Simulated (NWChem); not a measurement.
Species: CH$_{6}$BF$_{2}$N; SMILES of its parts CB(F)F.N

```xyz
11

B      0.1636    -0.1042     0.0000
F      0.8713     0.2067     1.1491
F      0.8713     0.2067    -1.1491
C     -0.5566    -1.5306     0.0000
H      0.2134    -2.3190     0.0000
H     -1.1819    -1.6997    -0.8928
H     -1.1819    -1.6997     0.8928
N     -1.0296     1.0919     0.0000
H     -1.6191     1.0280    -0.8300
H     -0.5664     2.0027     0.0000
H     -1.6191     1.0280     0.8300
```
Atoms are numbered in this order, from 1.

All runs: NWChem. Pople sets run with spherical d functions. Medium grid unless said otherwise, to which SCAN and Minnesota functionals are sensitive. Coordinates come from a PBE0/def2-SVP optimisation.

For level M05-2X/6-31G*:

* **highest occupied level (eV)**: -9.40
* **orbital gap (eV)**: 11.82

**Question.** What are these values for level TPSSh/6-31G*?

**Answer.** 
- highest occupied level (eV): -6.93
- orbital gap (eV): 7.82
